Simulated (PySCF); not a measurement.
# $^{19}$F chemical shifts

- NMR shieldings at PBE0/pcSseg-1/GIAO
- GFN2-xTB geometry
- code: PySCF
- non-relativistic Hamiltonian, one averaged value for each set of equivalent atoms, isolated molecule, single conformer

Shieldings were converted by a linear fit to measured shifts: $^{19}$F: δ = 146.13 − 0.903σ +14.6 on sp3 carbon (rms 6.0 ppm, 223 shifts, 7.0 ppm with the 5 outliers that the fit left out vs CFCl3, solution or neat liquid). Occasional misses reach two or three times the rms, and more in compound classes unlike the fitted ones.

Q: Match the shifts -88.2, -118.1, -131.1, -222.3 ppm to `C#C[C@@H]1C(F)=C[C@@H]1CC`, `CC1=C[C@@H]2C/C(=C\F)[C@H]12`, `FC/C=C\C#CC1CC1`, `C#C[C@@H]1CC(F)=C[C@@H]1C`.

A: -88.2: C#C[C@@H]1C(F)=C[C@@H]1CC (vinylic fluorine); -118.1: C#C[C@@H]1CC(F)=C[C@@H]1C (vinylic fluorine); -131.1: CC1=C[C@@H]2C/C(=C\F)[C@H]12 (vinylic fluorine); -222.3: FC/C=C\C#CC1CC1 (fluorine on an sp3 carbon).

Run times: 4 timed runs behind this (PBE0/pcSseg-1 NMR shielding; inputs of 18 atoms) needed 60 to 71 s of wall time each, on one thread of Arm Neoverse N1. The hosts were shared with other jobs, which can slow a run.
